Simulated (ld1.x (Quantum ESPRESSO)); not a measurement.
# PBE PAW dataset for No, scalar-relativistic all-electron reference.

ld1.x (Quantum ESPRESSO) 7.5 input, shortened:

```
&input
   title='No', zed=102., rel=1, dft='PBE', iswitch=3,
   config='[Rn] 5f14 6d0 7s1 7p0'
 /
 &inputp
   pseudotype=3, lpaw=.true., tm=.true., lloc=-1, rcloc=1.20,
   nlcc=.true., new_core_ps=.true.,
   which_augfun='PSQ', rmatch_augfun_nc=.true.
 /
8
7S  1  0   1.00   0.00  2.50  3.25  0.0
7S  1  0   0.00  -0.40  2.50  3.25  0.0
7P  2  1   0.00   0.00  2.75  3.50  0.0
7P  2  1   0.00   0.05  2.75  3.50  0.0
6D  3  2   0.00   0.00  2.25  2.75  0.0
6D  3  2   0.00   0.05  2.25  2.75  0.0
5F  4  3  14.00   0.00  0.85  1.10  0.0
5F  4  3   0.00   1.30  0.85  1.10  0.0
 &test
   configts(1)='5f14 6d0 7s1 7p0'
 /
```

**Question.** Is a potential produced?

**Answer.** No. ld1.x (Quantum ESPRESSO) 7.5 stopped with "new_paw_hamiltonian: negative rho": the spherical valence density built from the smooth waves and the augmentation charge turned negative at some radius.

The run behind this lasted 0.26 s of wall time on one thread (processor not recorded).
